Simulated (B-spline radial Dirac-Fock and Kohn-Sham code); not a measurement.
The computed values come from a radial finite-basis atomic code: relaxed Dirac-Fock hole states (ΔSCF) with Breit and QED corrections and a finite nucleus. Free atoms and ions in their tabulated ground configurations, energies from the vacuum level.

**Question.** Order these levels by binding energy, lowest first.
A. Gd⁵⁺ 3p3/2
B. Ts 4d5/2
C. Tl⁺ 3d3/2
D. Dy 3d5/2
E. Au⁷⁺ 3d5/2
F. Tm³⁺ 3d5/2

**Answer.** D (1298.0 eV), F (1506.7 eV), A (1629.7 eV), B (1829.1 eV), E (2329.8 eV), C (2500.9 eV).

**Question.** Order these levels by binding energy, lowest first.
A. Md⁵⁺ 5d5/2
B. Cf⁵⁺ 5d3/2
C. Er 4d3/2
D. I⁴⁺ 4d5/2
E. Xe⁵⁺ 4d3/2
F. Ho 4d5/2

**Answer.** D (104.0 eV), E (131.5 eV), F (169.9 eV), C (184.4 eV), B (214.2 eV), A (221.0 eV).

**Question.** Order these levels by binding energy, lowest first.
A. Cl 2s
B. Pa⁺ 5s
C. Ge⁷⁺ 3s
D. Ta⁴⁺ 4s
E. Rn 4d5/2
F. Pu³⁺ 4f7/2

**Answer.** A (280.7 eV), B (325.9 eV), C (334.4 eV), F (459.2 eV), E (542.1 eV), D (624.1 eV).
